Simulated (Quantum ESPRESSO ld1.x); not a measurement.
ld1.x (Quantum ESPRESSO 7.5) input

```
 &input
    atom='Gd',
    iswitch=1,
    rel=2,
    dft='PW91',
    config='[Xe] 4f7 5d1 6s1',
    cau_fact=1370.36,
    rel_dist='average',
    verbosity='high',
    lsmall=.true.,
    prefix='ld1',
    max_out_wfc=37,
    file_charge='ld1.rho',
 /
```

Command: `OMP_NUM_THREADS=1 ld1.x < ld1.in > ld1.out`

Output (excerpt):

```
     Program LD1 v.7.5 starts

     --------------------------- All-electron run ----------------------------

     dirac relativistic calculation

     atomic number is 64.00
     dft =PW91   lsd =0 sic =0 latt =0  beta=0.20 tr2=1.0E-14
     Exchange-correlation= PW91
                           (   1   4   2   2   0   0   0)
     mesh =2097 r(mesh) = 100.39545 a.u. xmin = -8.00 dx = 0.00800
     1 Ry =  13.60569312 eV, c = ************

     n l j   nl                  e(Ry)          e(Ha)          e(eV)
     Spin orbit split results
     1 0 0.5 1S 1( 2.00)   -3462.981731424   -1731.490865712 -47116.2667283
     2 0 0.5 2S 1( 2.00)    -552.108399701    -276.054199850  -7511.8174570
     2 1 0.5 2P 1( 2.00)    -525.320191011    -262.660095505  -7147.3453102
     2 1 1.5 2P 1( 4.00)    -524.875408390    -262.437704195  -7141.2937344
     3 0 0.5 3S 1( 2.00)    -122.208350183     -61.104175092  -1662.7293097
     3 1 0.5 3P 1( 2.00)    -110.286013476     -55.143006738  -1500.5176551
     3 1 1.5 3P 1( 4.00)    -110.195720340     -55.097860170  -1499.2891544
     4 0 0.5 4S 1( 2.00)     -24.518524900     -12.259262450   -333.5915256
     4 1 0.5 4P 1( 2.00)     -19.855033898      -9.927516949   -270.1414982
     4 1 1.5 4P 1( 4.00)     -19.835142457      -9.917571229   -269.8708613
     3 2 1.5 3D 1( 4.00)     -87.984134130     -43.992067065  -1197.0851287
     3 2 2.5 3D 1( 6.00)     -87.961416754     -43.980708377  -1196.7760430
     5 0 0.5 5S 1( 2.00)      -3.666630968      -1.833315484    -49.8870557
     5 1 0.5 5P 1( 2.00)      -2.403929176      -1.201964588    -32.7071227
     5 1 1.5 5P 1( 4.00)      -2.401226822      -1.200613411    -32.6703553
     4 2 1.5 4D 1( 4.00)     -11.526194028      -5.763097014   -156.8218588
     4 2 2.5 4D 1( 6.00)     -11.522010232      -5.761005116   -156.7649354
     4 3 2.5 4F 1( 3.00)      -1.412602227      -0.706301113    -19.2194324
     4 3 3.5 4F 1( 4.00)      -1.411993038      -0.705996519    -19.2111440
     5 2 1.5 5D 1( 0.40)      -0.668098527      -0.334049264     -9.0899435
     5 2 2.5 5D 1( 0.60)      -0.667852601      -0.333926300     -9.0865975
     6 0 0.5 6S 1( 1.00)      -0.638561962      -0.319280981     -8.6880781
     Averaged results
     1 0     1S 1( 2.00)   -3462.981731424   -1731.490865712 -47116.2667283
     2 0     2S 1( 2.00)    -552.108399701    -276.054199850  -7511.8174570
     2 1     2P 1( 6.00)    -525.023669264    -262.511834632  -7143.3109263
     3 0     3S 1( 2.00)    -122.208350183     -61.104175092  -1662.7293097
     3 1     3P 1( 6.00)    -110.225818052     -55.112909026  -1499.6986546
     4 0     4S 1( 2.00)     -24.518524900     -12.259262450   -333.5915256
     4 1     4P 1( 6.00)     -19.841772938      -9.920886469   -269.9610736
     3 2     3D 1(10.00)     -87.970503705     -43.985251852  -1196.8996773
     5 0     5S 1( 2.00)      -3.666630968      -1.833315484    -49.8870557
     5 1     5P 1( 6.00)      -2.402127606      -1.201063803    -32.6826111
     4 2     4D 1(10.00)     -11.523683750      -5.761841875   -156.7877047
     4 3     4F 1( 7.00)      -1.412254119      -0.706127060    -19.2146962
     5 2     5D 1( 1.00)      -0.667950971      -0.333975486     -9.0879359
     6 0     6S 1( 1.00)      -0.638561962      -0.319280981     -8.6880781

     final scf error:  4.3E-15 reached in  37 iterations

     Etot =  -21656.615918 Ry,  -10828.307959 Ha, -294653.270268 eV

     Ekin =   21666.374104 Ry,   10833.187052 Ha,  294786.037149 eV
     Encl =  -51364.843852 Ry,  -25682.421926 Ha, -698854.302767 eV
     Eh   =    8521.967586 Ry,    4260.983793 Ha,  115947.275785 eV
     Exc  =    -480.113756 Ry,    -240.056878 Ha,   -6532.280435 eV
```

Run on one thread of a shared host, so times are rough (Intel(R) Xeon(R) Processor @ 2.60GHz): 0.66 s of CPU time, 1.6 s wall, 37 iterations on 2097 mesh points.
